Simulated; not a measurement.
Reaction (cleavage of the Si–Si bond): `O[SiH](O)[Si](F)(Cl)Cl` + CH₃OH → `CO[Si](F)(Cl)Cl` + `O[SiH2]O`

Computed with an electronic-structure code on PBE0-D4/def2-TZVP structures; ΔE is electronic, products minus reactants. CCSD(T)/CBS adds triple-zeta CCSD(T) − MP2 to the extrapolated MP2 energy (def2 sets, frozen cores). This one scheme is used for every species. Each species was taken in one conformer, which may not be the lowest.

```
             level  ΔE (kJ/mol)
CCSD(T)/def2-TZVPP       -137.1
    MP2/def2-QZVPP       -142.2
      HF/CBS(def2)       -156.2
     MP2/CBS(def2)       -140.2
```

Problem. What does CCSD(T)/CBS give? (Estimate.)

Solution. The program gave: -133.6 kJ/mol. The listed levels differ from it by -3.5, -8.6, -22.6, -6.6 kJ/mol.

Largest T1 diagnostic among the species: 0.012.

From PBE to PBE0 (25 % exact exchange), in def2-TZVPP and without D4, ΔE moves by −10.2 kJ/mol. The D4 term adds +4.1 kJ/mol with B3LYP and +2.7 kJ/mol with PBE0; it sums over pairs of atoms, weighted by their polarisabilities, and B3LYP, whose exchange is more repulsive, gets the larger term. In def2-TZVPP, CCSD(T) changes the Hartree–Fock value by +17.4 kJ/mol (the triples alone add +2.5 kJ/mol) and MP2 changes it by +10.9 kJ/mol.

B3LYP here is the variant with VWN-RPA as its local correlation; programs differ in this.

CCSD(T)/CBS has its own doubt, a few kJ/mol and more with outer-core shells, so smaller differences from it don't rank the levels.

Wall times of runs on species here (6 to 10 atoms): PBE0-D4/def2-TZVPP single point (4 runs), 0.9 to 4.2 s each on 2 to 4 threads, plus one NVIDIA H100 GPU for one of the runs; CCSD(T)/def2-QZVPP single point, 87 s on 2 threads. They ran on AMD EPYC 7R13 or Arm Neoverse V1 (where recorded). Some hosts and some GPUs were shared, so the times are rough. The program was a development build.
